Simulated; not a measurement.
Reaction (substitution at a C–O bond): `C[O][GaH][O]C` + `OB(F)F` → `COB(F)F` + `C[O][GaH][OH]`

Gas-phase electronic energies from the program, PBE0-D4/def2-TZVP geometries. CBS: MP2 limit from def2 TZ/QZ plus the TZ coupled-cluster correction, frozen cores. This one scheme is used for every species. For Ga outer-core shells are correlated without core-valence functions, which leaves a few kJ/mol of doubt a bond. Scalar relativity is left out up to krypton. One conformer a species, not always the lowest.

`C[O][GaH][O]C`:

Z-matrix (Å, degrees):
```
C
O 1 1.409
H 1 1.095 2 109.6
H 1 1.095 2 109.6 3 118.3
H 1 1.095 2 113.0 3 -120.9
Ga 2 1.770 1 123.0 3 120.6
O 6 1.781 2 113.1 1 0.1
H 6 1.546 2 122.6 1 -180.0
C 7 1.403 6 123.7 2 180.0
H 9 1.096 7 110.0 6 120.9
H 9 1.096 7 110.0 6 -120.4
H 9 1.099 7 113.4 6 0.3
```

`OB(F)F`:

Z-matrix (Å, degrees):
```
B
O 1 1.345
F 1 1.327 2 122.2
F 1 1.317 2 119.5 3 -180.0
H 2 0.960 1 113.5 3 -0.0
```

`COB(F)F`:

```xyz
8

C     0.094   -0.523    0.953
O     0.147   -0.552   -0.462
B    -0.087    0.528   -1.216
F    -0.018    0.422   -2.531
F    -0.388    1.716   -0.705
H    -0.659   -1.238    1.288
H     1.067   -0.824    1.344
H    -0.157    0.471    1.330
```

`C[O][GaH][OH]`:

Cartesian coordinates in Å:
```
C -0.191 1.295 0.776
O -0.518 -0.059 0.987
Ga -0.126 -1.337 -0.174
O 0.720 -0.717 -1.620
H -1.105 1.898 0.775
H 0.335 1.468 -0.169
H 0.446 1.650 1.594
H -0.507 -2.810 0.098
H 0.946 -1.388 -2.267
```

```json
{"species": "`C[O][GaH][O]C`", "CCSD(T)/CBS(def2) energy (Eh)": "-2154.62574"}
{"species": "`OB(F)F`", "CCSD(T)/CBS(def2) energy (Eh)": "-300.33752"}
{"species": "`COB(F)F`", "CCSD(T)/CBS(def2) energy (Eh)": "-339.57759"}
{"species": "`C[O][GaH][OH]`", "CCSD(T)/CBS(def2) energy (Eh)": "-2115.38867"}
```

Question: Work out ΔE.

Answer: ΔE = (-339.57759) + (-2115.38867) − (-2154.62574) − (-300.33752) = -0.00300 Eh = -7.9 kJ/mol.

Question: What do rigid-rotor, harmonic-oscillator terms from PBE0-D4/def2-TZVP frequencies (298.15 K, 1 bar) make of the CCSD(T)/CBS value? (An estimate is asked.)

Answer: The calculation gave: ΔZPE = +0.1 kJ/mol, ΔH = -7.8 kJ/mol, ΔS = -1 J/(mol·K), ΔG = -7.4 kJ/mol.

Largest T1 diagnostic among the species: 0.015.

At CCSD(T), def2-SVP lies +6.6 kJ/mol from the extrapolated value and def2-TZVPP +1.5 kJ/mol. Leaving LDA and LC-ωPBE aside and taking each functional with its dispersion term where it has one, the values, not all of them listed here, spread over 3.3 kJ/mol, from CAM-B3LYP-D4 to revPBE-D4.

Wall-clock times of runs on species here (5 to 12 atoms): revPBE-D4/def2-TZVPP single point (4 runs), 0.65 to 2.5 s each on 2 to 4 threads; LC-wPBE/def2-TZVPP single point (3 runs), 0.85 to 3.2 s each on 2 to 4 threads; CAM-B3LYP-D4/def2-TZVPP single point (4 runs), 0.9 to 4.3 s each on 2 to 4 threads; B3LYP-D4/def2-TZVPP single point (4 runs), 1.1 to 6 s each on 2 to 4 threads; PBE0-D4/def2-TZVP relaxation (4 runs), 7 to 61 s each on 2 to 4 threads, plus one NVIDIA H100 GPU for one of the runs; PBE0-D4/def2-TZVP vibrational analysis (4 runs), 20 s to 3.3 min each on 2 to 4 threads, plus one NVIDIA H100 GPU for one of the runs. They ran on various AMD EPYC, Arm Neoverse and Intel Xeon processors (where recorded). Some hosts and some GPUs were shared with other jobs. The program was a development build.
